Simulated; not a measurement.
Isolated molecules relaxed with PBE0-D4/def2-TZVP; ΔE leaves out vibrations. CCSD(T)/CBS is the MP2 limit (def2-TZVPP, def2-QZVPP) plus CCSD(T) − MP2 in def2-TZVPP, frozen cores. DFT in def2-TZVPP. Each species was taken in one conformer, which may not be the lowest.

Reaction (formal exchange of groups at the Si–O bond): `B[SiH2]O` + `C=CCN[SiH3]` → `B[SiH2]N[SiH3]` + `C=CCO`

| level | ΔE (kcal/mol) |
| --- | --- |
| PBE-QIDH | 9.8 |
| SCS-MP2/def2-TZVPP | 10.2 |

Task: What does CCSD(T)/CBS give? (An estimate is asked.)

Result: the program gave: +9.8 kcal/mol. The listed levels differ from it by 0.0, 0.4 kcal/mol.

Task: What do rigid-rotor, harmonic-oscillator terms from PBE0-D4/def2-TZVP frequencies (298.15 K, 1 bar) make of the CCSD(T)/CBS value? (Best estimate.)

Result: Computed: ΔZPE = +0.2 kcal/mol, ΔH = +10.1 kcal/mol, ΔS = 4 J/(mol·K), ΔG = +9.7 kcal/mol. Modes under 50 cm⁻¹ make the entropy rough.

Largest T1 diagnostic among the species: 0.012.

Leaving LDA and LC-ωPBE aside and taking each functional with its dispersion term where it has one, the values, not all of them listed here, spread over 0.8 kcal/mol, from PBE-D4 to CAM-B3LYP-D4. LDA lies +0.7 kcal/mol from PBE without D4. At CCSD(T), def2-SVP lies −1.5 kcal/mol from the extrapolated value and def2-TZVPP −0.2 kcal/mol.

CCSD(T)/CBS has its own doubt, a few kJ/mol and more with outer-core shells, so smaller differences from it don't rank the levels.

Wall times of runs on species here (8 to 14 atoms): PBE-D4/def2-TZVPP single point (4 runs), 1.4 to 3.4 s each; CAM-B3LYP-D4/def2-TZVPP single point (4 runs), 1.6 to 4.8 s each; MP2/def2-QZVPP single point (4 runs), 10 to 49 s each; PBE0-D4/def2-TZVP vibrational analysis (4 runs), 49 s to 4.2 min each. They ran on 2 to 4 threads of Arm Neoverse V1 or Arm Neoverse V2 (where recorded). Some hosts were shared with other jobs. The program was a development build.
